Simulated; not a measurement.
Results of a calculation; reference values are marked as such.
Q: The mean radii <r> (bohr) of the occupied orbitals of an atom or ion are listed with their occupations. Code: a radial shooting solver on a logarithmic mesh with Libxc functionals. Model: Dirac Kohn-Sham, PBEsol, spin-unpolarised, spherical densities, point nucleus.

| orbital | occ. | <r> |
|---|---|---|
| 1s1/2 | 2 | 0.01455 |
| 2s1/2 | 2 | 0.06043 |
| 2p1/2 | 2 | 0.04921 |
| 2p3/2 | 4 | 0.05891 |
| 3s1/2 | 2 | 0.1572 |
| 3p1/2 | 2 | 0.1480 |
| 3p3/2 | 4 | 0.1656 |
| 3d3/2 | 4 | 0.1432 |
| 3d5/2 | 6 | 0.1484 |
| 4s1/2 | 2 | 0.3437 |
| 4p1/2 | 2 | 0.3430 |
| 4p3/2 | 4 | 0.3787 |
| 4d3/2 | 4 | 0.3780 |
| 4d5/2 | 6 | 0.3890 |
| 4f5/2 | 6 | 0.3851 |
| 4f7/2 | 8 | 0.3907 |
| 5s1/2 | 2 | 0.7321 |
| 5p1/2 | 2 | 0.7680 |
| 5p3/2 | 4 | 0.8496 |
| 5d3/2 | 4 | 0.9795 |
| 5d5/2 | 6 | 1.011 |
| 6s1/2 | 2 | 1.677 |
| 6p1/2 | 2 | 1.915 |
| 6p3/2 | 4 | 2.177 |
| 7s1/2 | 2 | 4.717 |

Name the element and its charge. Open shells, if any, are shared by 2j + 1.

A: Z = 88, radium, charge 0: Ra in [Rn] 7s2. The 1s radius gives Z: for a bare nucleus <r> = (2 gamma + 1)/(2Z) with gamma = sqrt(1 - (Z/c)^2), 0.01439 bohr for Z = 88, and screening makes it slightly larger (0.01455 here). The occupations add up to 88, and the charge is Z minus that.

Time and hardware: the run behind this took 0.2 s (wall time) on one thread (processor not recorded).
